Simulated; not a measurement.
GeHMe3 (C₃H₁₀Ge): single points at one geometry.

```yaml
crystal:
  periodic: [false, false, false]
  atoms:
    - {symbol: C, position_ang: [1.862271, 0.005305, -0.126705]}
    - {symbol: C, position_ang: [-0.936551, 1.610111, -0.120534]}
    - {symbol: C, position_ang: [-0.926893, -1.616157, -0.113288]}
    - {symbol: Ge, position_ang: [0.001848, 0.001207, 0.524779]}
    - {symbol: H, position_ang: [0.007089, 0.004565, 2.085397]}
    - {symbol: H, position_ang: [2.404726, 0.899862, 0.238422]}
    - {symbol: H, position_ang: [1.881258, 0.014716, -1.235026]}
    - {symbol: H, position_ang: [2.403166, -0.896310, 0.223106]}
    - {symbol: H, position_ang: [-1.984305, 1.624900, 0.239786]}
    - {symbol: H, position_ang: [-0.949060, 1.629181, -1.228820]}
    - {symbol: H, position_ang: [-0.432496, 2.529512, 0.237843]}
    - {symbol: H, position_ang: [-1.975956, -1.633205, 0.243100]}
    - {symbol: H, position_ang: [-0.420075, -2.530759, 0.253391]}
    - {symbol: H, position_ang: [-0.935012, -1.642927, -1.221451]}
basis:
  gaussian: {orbitals: def2-TZVP, initial_orbitals: start.molden}
hamiltonian: {xc: {name: r2SCAN0}, dispersion: d4}
scf: {omitted_lower_state_checks: [starts]}
output: {orbitals: {seedname: orbitals}}
```

The file start.molden holds the orbitals of an earlier run on this structure, at another level or in another basis.

```sh
$ dft run in.yaml --threads 4 --pin off --events-out ev --progress --plain --max-ram 4787MiB
```

Output, abridged:

```
Functional definition: r2SCAN0
1381 factors; their error is unknown
mean field evaluation 1: about -59790.8639 eV, gradient 6.7e0 eV
mean field evaluation 2: about -59790.8900 eV, gradient 3.2e-2 eV
mean field evaluation 4: about -59791.1507 eV, gradient 1.6e-4 eV
mean field -59791.15069120 eV, -2197.2842600040 hartree, gradient 1.8e-5 eV, S^2 0.000000; 0 other end points of the search recorded, 0 dependent functions left out
reference -59791.15070180 eV, -2197.2842603937 hartree; 30, 30 occupied and 171, 171 virtual orbitals, 1381 factors
Total energy: -59791.22654520 eV, -2197.2870475872 hartree
Checks for a lower state left out: starts
```

Hardware: 4 threads of Arm Neoverse V1 on a shared host. Wall time 4.8 s, peak host memory 0.55 GiB.

As the first input, with `hamiltonian: {xc: pbe, dispersion: d4}`, `output: {forces: true, orbitals: {seedname: orbitals}}` (abridged; 2.5 s):

```
Functional definition: PBE
mean field -59780.70859626 eV, -2196.9005200930 hartree, gradient 1.6e-5 eV, S^2 0.000000
Total energy: -59780.96047103 eV, -2196.9097763199 hartree
Atom 0 force     0.300966     0.000428    -0.096817 eV/Å
Atom 1 force    -0.151880     0.260230    -0.095862 eV/Å
Atom 2 force    -0.150338    -0.261396    -0.095167 eV/Å
Atom 3 force     0.000006     0.000044     0.026645 eV/Å
Atom 4 force    -0.000229    -0.000211    -0.041796 eV/Å
Atom 5 force    -0.149812    -0.245694    -0.100666 eV/Å
Atom 6 force    -0.007458    -0.003166     0.298262 eV/Å
Atom 7 force    -0.148938     0.248364    -0.095344 eV/Å
Atom 8 force     0.288460    -0.004240    -0.098736 eV/Å
Atom 9 force     0.004479    -0.007307     0.298281 eV/Å
Atom 10 force    -0.138110    -0.253096    -0.098403 eV/Å
Atom 11 force     0.288761     0.004733    -0.097545 eV/Å
Atom 12 force    -0.138907     0.251868    -0.100989 eV/Å
Atom 13 force     0.002999     0.009444     0.298139 eV/Å
Dipole moment:    -0.000310    -0.000182    -0.105784 e Å
Checks for a lower state left out: starts
```

First input, but with `hamiltonian: {xc: {name: BLYP}, dispersion: d4}` (abridged; 2.2 s):

```
Functional definition: BLYP
mean field -59793.43808555 eV, -2197.3683201960 hartree, gradient 1.3e-5 eV, S^2 0.000000
Total energy: -59793.98258933 eV, -2197.3883303408 hartree
Checks for a lower state left out: starts
```

The first input with `hamiltonian: {xc: pbe0, dispersion: d4}` (abridged; 3.5 s):

```
Functional definition: PBE0
mean field -59782.97916492 eV, -2196.9839619519 hartree, gradient 1.4e-5 eV, S^2 0.000000
Total energy: -59783.19331351 eV, -2196.9918317678 hartree
Checks for a lower state left out: starts
```

The first input with `hamiltonian: {xc: {name: wB97X-V}}` (abridged; 8 s):

```
Functional definition: wB97X-V
mean field -59788.24372087 eV, -2197.1774308148 hartree, gradient 1.2e-5 eV, S^2 0.000000
Total energy: -59788.24371862 eV, -2197.1774307321 hartree
Checks for a lower state left out: starts
```

First input, but with `hamiltonian: {xc: r2scan, dispersion: d4}` (abridged; 4.4 s):

```
Functional definition: r2SCAN
mean field -59791.88198671 eV, -2197.3111346183 hartree, gradient 1.2e-5 eV, S^2 0.000000
Total energy: -59791.94721163 eV, -2197.3135315900 hartree
Checks for a lower state left out: starts
```

First input, but with `gaussian: {orbitals: STO-3G}`, `hamiltonian: {xc: hf}` (abridged; 0.2 s):

```
Functional definition: HF
mean field -59044.48475599 eV, -2169.8447929934 hartree, gradient 1.2e-5 eV, S^2 0.000000
Total energy: -59044.48475599 eV, -2169.8447929934 hartree
Checks for a lower state left out: starts
```

Geometry: PBE-D4/def2-SVP.
